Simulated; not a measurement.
All-electron atom: the iodine ion I+ in [Kr] 4d10 5s2 5p4 (the NIST ground configuration). Method: Dirac Kohn-Sham, PBEsol, spin-unpolarised, spherical densities, finite nucleus; open shells fill j = l - 1/2 first; Fermi nuclear charge, rms radius 4.75 fm; computed with a radial shooting solver on a logarithmic mesh with Libxc functionals.

Unscreened Slater integrals over Kohn-Sham orbitals (hartree). Large and small components are both included.

F0(5p3/2,5p3/2): 0.38331
F2(5p3/2,5p3/2): 0.20554
F0(5p3/2,5p1/2): 0.39109
G2(5p3/2,5p1/2): 0.20877
F0(5p3/2,5s1/2): 0.41841
G1(5p3/2,5s1/2): 0.27153
F0(5p3/2,4d5/2): 0.48317
F2(5p3/2,4d5/2): 0.12855
G1(5p3/2,4d5/2): 0.039152
G3(5p3/2,4d5/2): 0.036285
F0(5p1/2,5p1/2): 0.39951
F0(5p1/2,5s1/2): 0.42925
G1(5p1/2,5s1/2): 0.28764
F0(5p1/2,4d5/2): 0.50149
G3(5p1/2,4d5/2): 0.041398
F0(5s1/2,5s1/2): 0.46841
F0(5s1/2,4d5/2): 0.57418
G2(5s1/2,4d5/2): 0.070691
F0(4d5/2,4d5/2): 0.97539
F2(4d5/2,4d5/2): 0.49305
F4(4d5/2,4d5/2): 0.32696

Time and hardware: the run behind this took 0.16 s of wall time on one thread (processor not recorded).
